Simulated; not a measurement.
Molecule: CN, net charge 0, doublet state. SMILES: [C-]#[N+]
Coordinates optimised at B3LYP-D3(BJ)/def2-TZVP:
```xyz
2

C      0.0000     0.0000    -0.6258
N      0.0000     0.0000     0.5364
```
Charge 0, spin multiplicity 2.

Parts of the frozen-core correlation energy in cc-pVDZ (hartree). Frozen orbitals: 2; correlated occupied orbitals by spin: 5 and 4; virtual: 21 and 22.

The UHF reference is spin-contaminated (<S^2> 0.37 over the pure value in the largest basis). The T1 diagnostic of CCSD in the largest basis is 0.086, which is high, so the coupled-cluster rows are less sure than usual. The program attaches cautions to coupled-cluster runs of this state: large orbital response.

```csv
term,value
reference (HF),-92.21304
MP2 opposite-spin,-0.15988
MP2 same-spin,-0.06418
CCSD correlation,-0.26292
(T),-0.01218
CCSDT minus CCSD(T),-0.00241
CCSDT(Q) minus CCSD(T),-0.00436
T1 diagnostic,0.087
largest doubles amplitude,0.106
<S^2> of the reference,1.113
```
